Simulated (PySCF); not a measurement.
Telling isomers of C$_{4}$H$_{7}$F$_{3}$Si$_{2}$ apart by NMR

[PySCF 2.14: shieldings: GIAO PBE0/pcSseg-1; geometry: GFN2-xTB; one averaged value for each set of equivalent atoms; gas phase; non-relativistic Hamiltonian; one conformer]

Shifts are taken against calculated references (same method and geometry level): $^{1}$H, $^{13}$C vs TMS. Splittings of carbon signals by F and P are missing where no couplings were computed. Where no couplings were computed, multiplicities follow the n + 1 count of equivalent neighbours, and m marks all less simple cases (inequivalent or close neighbours, rings, F or P nearby). Shifts are as computed. Against solution values, carbons near 30 ppm lie about +3 ppm off and those near 130 ppm about +5 ppm. Of 1309 compounds with measured shifts, 239 miss one by over three times the rms of a fit or turn the order of signals round; such compounds aren't used in these exercises.

(1) Tabulate the signals of `CC1=C(F)[SiH2][Si@@H]1C(F)F`, `C=C1[SiH2]C[Si@H]1C(F)(F)F` and their relative energies.

(2) What is the quickest way to tell CC1=C(F)[SiH2][Si@@H]1C(F)F from C=C1[SiH2]C[Si@H]1C(F)(F)F?

Answers

(1) 
```json
{"SMILES": "CC1=C(F)[SiH2][Si@@H]1C(F)F", "carbon types": "2×C 1×CH 1×CH3", "δC": "182.0, 150.6, 127.0, 15.6", "δH": "6.61 (m, 1H), 4.99 (m, 1H), 4.81 (m, 1H), 4.74 (m, 1H), 2.11 (s, 3H)", "E rel. (kcal/mol)": "15.9"}
{"SMILES": "C=C1[SiH2]C[Si@H]1C(F)(F)F", "carbon types": "2×C 2×CH2", "δC": "159.5, 159.1, 140.0, -6.7", "δH": "6.98 (m, 1H), 6.84 (m, 1H), 5.27 (m, 1H), 5.07 (m, 1H), 5.03 (m, 1H), 0.78 (m, 1H), 0.69 (m, 1H)", "E rel. (kcal/mol)": "0.0"}
```

Energies are electronic energies at PBE0/pcSseg-1 on these geometries, without zero-point or thermal terms, each for the one conformer computed, which needn't be the lowest.

(2) Both give the same number of carbon signals, but DEPT or the intensities differ. The first has an sp3 CH bonded to 2 F and Si at 127.0 ppm, the second a terminal =CH2 carbon at 159.5 ppm. Their most deshielded carbons lie at 182.0 and 159.5 ppm.

Of two timed runs behind this (PBE0/pcSseg-1 NMR shielding; inputs of 16 atoms), the shorter needed 45 s of wall time and the longer 2.1 min, on one thread of Arm Neoverse V2 or Intel Xeon at 2.5 GHz. The hosts were shared, so the times are rough.
